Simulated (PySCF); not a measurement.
Geometries of 3 isomers of C3H2ClNSe, from PySCF 2.14.0, PBE0-D3(BJ)/def2-SVP geometry optimisation, gas phase. One conformer each, no zero-point energy, no frequencies.

Question: Which is lowest in electronic energy at this level?
A.
```xyz
8
angstrom
Cl     3.197    1.191    0.784
C      1.551    0.770    0.627
C      1.048   -0.482    0.401
N     -0.307   -0.594    0.307
C     -0.931    0.527    0.450
Se     0.169    2.017    0.748
H      1.678   -1.368    0.295
H     -2.018    0.631    0.405
```
B.
```xyz
8
angstrom
Cl     3.849    0.106   -0.243
C      2.195    0.606   -0.287
C      1.152   -0.311    0.074
C     -0.078    0.268   -0.025
Se     0.113    2.020   -0.590
N      1.905    1.816   -0.649
H      1.340   -1.339    0.385
H     -1.043   -0.193    0.186
```
C.
```xyz
8
angstrom
Cl     2.424   -0.778   -1.428
C      0.977   -0.196   -0.700
C      0.941    0.915    0.097
Se    -0.793    1.198    0.673
C     -1.190   -0.332   -0.327
N     -0.181   -0.870   -0.927
H      1.776    1.556    0.371
H     -2.208   -0.726   -0.386
```

Answer: C. That is `Clc1c[se]cn1`, 2.9 kcal/mol below the next.

```
      SMILES               atoms numbered as above       E (Eh)  relative (kcal/mol)  relative (kJ/mol)  dipole (D)
Clc1c[se]cn1  [Cl:1][c:2]1[cH:3][se:4][cH:5][n:6]1  -3030.81926                  0.0                0.0        2.67
Clc1cnc[se]1  [Cl:1][c:2]1[cH:3][n:4][cH:5][se:6]1  -3030.81463                  2.9               12.2        1.30
Clc1cc[se]n1  [Cl:1][c:2]1[cH:3][cH:4][se:5][n:6]1  -3030.81432                  3.1               13.0        3.19
```

Time and hardware: 3 timed runs behind this (PBE0-D3(BJ)/def2-SVP geometry optimisation; inputs of 8 atoms) took 30 to 35 s of wall time each, on one thread (processor not recorded).
